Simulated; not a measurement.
Input (CCSD(T)/aug-cc-pVDZ):

Input:
```yaml
crystal:
  periodic: [false, false, false]
  atoms:
    - {symbol: C, position_ang: [-0.94461771, -1.03718180, -0.47476677]}
    - {symbol: C, position_ang: [0.28788757, -0.14705436, -0.42536713]}
    - {symbol: C, position_ang: [1.56564404, -0.89216934, -0.07854909]}
    - {symbol: C, position_ang: [0.10831591, 1.12344988, 0.59998701]}
    - {symbol: O, position_ang: [-1.05023253, 1.54357915, 0.61993745]}
    - {symbol: H, position_ang: [-1.03375640, -1.61152591, 0.45612227]}
    - {symbol: H, position_ang: [-1.83191448, -0.39926280, -0.54856229]}
    - {symbol: H, position_ang: [-0.94781209, -1.75645654, -1.30441772]}
    - {symbol: H, position_ang: [0.41731222, 0.35589477, -1.39677108]}
    - {symbol: H, position_ang: [1.84867874, -1.65530132, -0.81481442]}
    - {symbol: H, position_ang: [2.38701403, -0.17482177, 0.02710706]}
    - {symbol: H, position_ang: [1.45895947, -1.38942603, 0.89401246]}
basis:
  gaussian:
    orbitals: aug-cc-pVDZ
total_charge: -1
magnetization: {spin_polarized: false}
correlation: {method: ccsd_t, electrons: outside_noble_gas}
output: {forces: true}
```

Output:

```
Functional definition: HF
integrals: 0.71 GiB planned
1760 factors; integrals over basis functions are off by at most 6.9e-4 eV
mean field: 0.89 GiB planned
mean field evaluation 1: about -6265.3953 eV, gradient 3.2e1 eV
mean field evaluation 2: about -6265.4142 eV, gradient 3.2e1 eV
mean field evaluation 4: about -6268.4646 eV, gradient 5.8e0 eV
mean field evaluation 8: about -6268.5679 eV, gradient 1.8e-1 eV
mean field evaluation 16: about -6265.3943 eV, gradient 3.2e1 eV
mean field evaluation 32: about -6268.5542 eV, gradient 1.7e0 eV
mean field evaluation 64: about -6264.8191 eV, gradient 1.3e1 eV
mean field -6268.56824827 eV, -230.3656341358 hartree, gradient 1.7e-6 eV, S^2 0.000000; 2 other end points of the search recorded, 0 dependent functions left out
5 core orbitals not correlated
reference -6268.56824827 eV, -230.3656341358 hartree; 15, 15 occupied and 158, 158 virtual orbitals, 1760 factors
densities: 4.45 GiB planned
second order -21.60569323 eV of doubles, -0.00000000 eV of singles
coupled cluster: 2.31 GiB planned
cycle   1  -22.07895117 eV  change   -4.7e-1 eV  update   1.4e-1
cycle   2  -22.68755467 eV  change   -6.1e-1 eV  update   4.6e-2
cycle   3  -22.88633016 eV  change   -2.0e-1 eV  update   3.4e-2
cycle   4  -22.90349866 eV  change   -1.7e-2 eV  update   1.4e-2
cycle   5  -22.89277093 eV  change    1.1e-2 eV  update   1.2e-2
cycle   6  -22.89275865 eV  change    1.2e-5 eV  update   7.1e-3
cycle   7  -22.89452716 eV  change   -1.8e-3 eV  update   4.3e-3
cycle   8  -22.89413588 eV  change    3.9e-4 eV  update   2.5e-3
cycle   9  -22.89412402 eV  change    1.2e-5 eV  update   1.2e-3
cycle  10  -22.89562944 eV  change   -1.5e-3 eV  update   7.9e-4
cycle  11  -22.89515405 eV  change    4.8e-4 eV  update   4.9e-4
cycle  12  -22.89487066 eV  change    2.8e-4 eV  update   3.3e-4
cycle  13  -22.89487332 eV  change   -2.7e-6 eV  update   1.7e-4
cycle  14  -22.89480171 eV  change    7.2e-5 eV  update   1.0e-4
cycle  15  -22.89481653 eV  change   -1.5e-5 eV  update   4.5e-5
cycle  16  -22.89483874 eV  change   -2.2e-5 eV  update   2.9e-5
cycle  17  -22.89484878 eV  change   -1.0e-5 eV  update   1.7e-5
cycle  18  -22.89485343 eV  change   -4.6e-6 eV  update   1.1e-5
cycle  19  -22.89485251 eV  change    9.2e-7 eV  update   7.5e-6
cycle  20  -22.89485108 eV  change    1.4e-6 eV  update   4.2e-6
cycle  21  -22.89485067 eV  change    4.1e-7 eV  update   2.8e-6
perturbative correction -0.90797801 eV, -0.0333675765 hartree
the calculation of the forces begins
Total energy: -6292.37107695 eV, -231.2403719557 hartree
Atom 0 at    -0.944618    -1.037182    -0.474767 Å, force    -0.021390     0.057436     0.085965 eV/Å
Atom 1 at     0.287888    -0.147054    -0.425367 Å, force     0.141205     0.219789     0.183670 eV/Å
Atom 2 at     1.565644    -0.892169    -0.078549 Å, force    -0.013221    -0.003539     0.017624 eV/Å
Atom 3 at     0.108316     1.123450     0.599987 Å, force     0.968927    -0.571602    -0.126141 eV/Å
Atom 4 at    -1.050233     1.543579     0.619937 Å, force    -1.153738     0.573030     0.130056 eV/Å
Atom 5 at    -1.033756    -1.611526     0.456122 Å, force    -0.031217    -0.235261     0.407289 eV/Å
Atom 6 at    -1.831914    -0.399263    -0.548562 Å, force    -0.383797     0.217833    -0.061872 eV/Å
Atom 7 at    -0.947812    -1.756457    -1.304418 Å, force     0.050692    -0.260639    -0.347889 eV/Å
Atom 8 at     0.417312     0.355895    -1.396771 Å, force     0.052833     0.244299    -0.390671 eV/Å
Atom 9 at     1.848679    -1.655301    -0.814814 Å, force     0.099090    -0.306140    -0.325421 eV/Å
Atom 10 at     2.387014    -0.174822     0.027107 Å, force     0.355070     0.276022     0.016053 eV/Å
Atom 11 at     1.458959    -1.389426     0.894012 Å, force    -0.064455    -0.211228     0.411336 eV/Å
Dipole moment:    -0.031065    -1.052239    -0.585805 e Å
```
